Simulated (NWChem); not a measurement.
|  | SMILES | formula | geometry optimised at |
|---|---|---|---|
| A | ClC(Cl)Br | CHBrCl2 | PBE0/def2-SVP |
| B | O=BB=O | B2O2 | PBE0/def2-SVP |
| C | FCBr | CH2BrF | PBE0/def2-SVP |
| D | CC(C)Cl | C3H7Cl | PBE0/def2-SVP |

**Question.** Rank by dipole moment, lowest first, as NWChem gives it at B3LYP/aug-cc-pVTZ. Flexible species stand in one conformer each, which need not be the lowest.

**Answer.** B (0.00 D), A (1.01 D), C (1.73 D), D (2.22 D)
